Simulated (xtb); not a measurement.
H₂Cl₄Ga₂ as the hydrogen-bridged isomer Cl₂Ga(μ-H)₂GaCl₂ (the known dichlorogallane dimer is bridged by chlorine instead), singlet, at a fixed generated geometry (GFN-xTB shapes and energies of metal compounds can be far from the true ones).

xtb was given this input:
```
$ xtb mol.xyz --gfn 2 --etemp 1000 --json

# file mol.xyz
8

Ga     1.33180000     0.00000000    -0.00000000
Ga    -1.33180000     0.00000000     0.00000000
H      0.00000000     1.28520000    -0.00000000
Cl     2.20760000    -0.00000000     1.86910000
Cl     2.20760000    -0.00000000    -1.86910000
H      0.00000000    -1.28520000    -0.00000000
Cl    -2.20760000    -0.00000000     1.86910000
Cl    -2.20760000    -0.00000000    -1.86910000
```

Task: Give the partial charges in atom order at the level GFN2-xTB (xtb).

Result: Ga1 -0.01, Ga2 -0.01, H3 -0.04, Cl4 0.02, Cl5 0.02, H6 -0.04, Cl7 0.02, Cl8 0.02

Task: What dipole moment does GFN2-xTB give?

Result: 0.00 D

Task: Predict the HOMO-LUMO gap from GFN2-xTB.

Result: 3.54 eV

Task: Give the total energy (a free energy at this electronic temperature) at the level GFN2-xTB.

Result: -21.880375 Ha
